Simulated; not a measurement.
Question: Calculated with a radial shooting solver on a logarithmic mesh with Libxc functionals: scalar-relativistic Kohn-Sham, LB94 model potential, spin-polarised, spherical densities, finite nucleus; Fermi nuclear charge, rms radius of each element as measured or else 0.836 A^(1/3) + 0.57 fm. Response by self-consistent Sternheimer equations with the Hartree and adiabatic LDA kernel, the relativistic mass of each level held fixed and spin-orbit coupling left out. Estimate the static dipole polarisabilities of P5+ ([Ne]) and Mg2+ ([Ne]) and the C6 coefficients of the three pairs.

Answer: alpha = 0.1102 and 0.4977 bohr^3; C6 = 0.06727 (P5+-P5+), 0.1877 (P5+-Mg2+), 0.6003 (Mg2+-Mg2+) hartree bohr^6.

Cost: two timed runs behind this took 0.25 s of wall time each, on one thread (processor not recorded).
